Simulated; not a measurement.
Ca5+, configuration [Ne] 3s2 3p3. All-electron calculation, non-relativistic Kohn-Sham, r2SCAN, spin-unpolarised, spherical densities, point nucleus; meta-GGA in the generalised Kohn-Sham scheme. Program: a radial shooting solver on a logarithmic mesh with Libxc functionals.

Normalised radial functions P(r) = r R(r), r in bohr:

r	1s
0.005016	0.7929
0.006326	0.9742
0.007978	1.1887
0.01006	1.4380
0.01269	1.7209
0.016	2.0317
0.02018	2.3577
0.02545	2.6778
0.03209	2.9602
0.04047	3.1630
0.05104	3.2388
0.06437	3.1442
0.08118	2.8552
0.1024	2.3849
0.1291	1.7943
0.1628	1.1859
0.2053	0.6687
0.259	0.3088
0.3266	0.1110
0.4118	0.0292
0.5194	0.0052
0.655	0.0006
0.826	0.0000
1.042	0.0000
1.314	0.0000
1.657	0.0000
2.089	0.0000
2.635	0.0000
3.323	0.0000

1s: eigenvalue -4030.8 eV, 0 radial nodes, <r> = 0.0774 bohr, 90 % of the charge inside 0.138 bohr.

Run time: the run behind this took 0.07 s on one thread (processor not recorded).
